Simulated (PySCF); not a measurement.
# Po: ionisation energy

Po [Xe] 4f14 5d10 6s2 6p4 (3P) → Po⁺ [Xe] 4f14 5d10 6s2 6p3 (4S), as a difference of total energies. Calculation: PySCF 2.14, in def2-TZVPPD with the def2 core potential (60 electrons) (7s6p4d2f, 59 functions); a scalar-relativistic core potential. Correlated levels: valence and next inner shell: nothing frozen outside the core potential. The calculations carry no spin-orbit coupling.

```json
{"method": "UHF", "ionisation energy (eV)": "7.257"}
{"method": "MP2 (valence and next inner shell)", "ionisation energy (eV)": "7.973"}
{"method": "SCS-MP2 (valence and next inner shell)", "ionisation energy (eV)": "7.978"}
{"method": "CCSD (valence and next inner shell)", "ionisation energy (eV)": "8.034"}
{"method": "CCSD(T) (valence and next inner shell)", "ionisation energy (eV)": "8.079"}
```

Q: How much does correlation contribute at CCSD(T) (valence and next inner shell)?

A: 8.079 − (7.257) = 0.822 eV, measured against UHF.

Spin-orbit coupling is strong in these open shells (close to jj coupling). The scalar numbers leave it out and a first-order estimate fails, so it can dominate the gap to the real levels.

Errors of the correlated levels include the incompleteness of this basis.

For comparison: 8.418 eV (measured; NIST Atomic Spectra Database, ionization energies).
